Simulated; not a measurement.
Results of a calculation; reference values are marked as such.
Sg V, 102 electrons, occupied as [Rn] 5f14 6d2 (the NIST ground configuration). Code: a radial shooting solver on a logarithmic mesh with Libxc functionals. Model: Dirac Kohn-Sham, relativistic LDA (MacDonald-Vosko exchange, VWN5 correlation), spin-unpolarised, spherical densities, finite nucleus; open shells fill j = l - 1/2 first; Fermi nuclear charge, rms radius 5.97 fm (estimated from 0.836 A^(1/3) + 0.57 fm).

Radial electron density D(r) = 4 pi r^2 rho(r):

| r (bohr) | D(r) (e/bohr) |
|---|---|
| 0.001187 | 61.36 |
| 0.001622 | 83.76 |
| 0.002198 | 109.6 |
| 0.002979 | 137.2 |
| 0.004069 | 162.7 |
| 0.005515 | 178.4 |
| 0.007534 | 179.3 |
| 0.01021 | 166.7 |
| 0.01395 | 154.6 |
| 0.01891 | 163.6 |
| 0.02562 | 194.2 |
| 0.035 | 211.5 |
| 0.04744 | 188.6 |
| 0.06481 | 176.6 |
| 0.08783 | 208.4 |
| 0.119 | 192.4 |
| 0.1626 | 144.0 |
| 0.2204 | 162.0 |
| 0.3011 | 125.0 |
| 0.4081 | 66.58 |
| 0.553 | 62.83 |
| 0.7555 | 45.93 |
| 1.024 | 25.56 |
| 1.399 | 12.22 |
| 1.896 | 4.085 |
| 2.59 | 0.8016 |
| 3.51 | 0.08987 |
| 4.757 | 0.003907 |

D(r) has 5 maxima, at r = 0.00652, 0.0339, 0.0967, 0.231, 0.531 bohr, and minima at 0.0148, 0.0598, 0.168, 0.468 bohr, inside which lie 2.18, 10.70, 30.32, 63.81 electrons.

Time and hardware: the run behind this took 0.23 s of wall time on one thread (processor not recorded).
